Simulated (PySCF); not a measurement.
Hs⁸¹⁺: ionisation energy

Hs⁸¹⁺ [Ar] 3d9 (2D) → Hs⁸²⁺ [Ar] 3d8 (3F), as a difference of total energies. All numbers are calculated (PySCF 2.14, scalar relativity by spin-free X2C-1e, in an even-tempered Gaussian basis (16 s from 30 bohr⁻², ratio 2.5; 13 p from 38 bohr⁻², ratio 2.5; 7 d from 38 bohr⁻², ratio 2.5; 4 f from 150 bohr⁻², ratio 2.7; 3 g from 230 bohr⁻², ratio 2.7)). Correlated levels: outer shells: [Ne] frozen; virtual orbitals above 40 to 60 times the deepest correlated orbital energy dropped. The calculations carry no spin-orbit coupling.

| method | ionisation energy (eV) |
| --- | --- |
| UHF | 11564.5 |
| LDA | 11561.9 |
| PBE | 11560.6 |
| PBE0 | 11562.2 |
| r2SCAN | 11560.5 |
| B97-3 | 11563.0 |
| PBEsol | 11560.6 |
| MP2 (outer shells) | 11566.3 |
| SCS-MP2 (outer shells) | 11566.0 |

Spin-orbit coupling is strong in these open shells (close to jj coupling). The scalar numbers leave it out and a first-order estimate fails, so it can dominate the gap to the real levels.

Breit and QED terms and the two-electron picture change are absent.

For comparison: 11390 ± 160 eV (theoretical estimate listed by NIST; NIST Atomic Spectra Database, ionization energies).
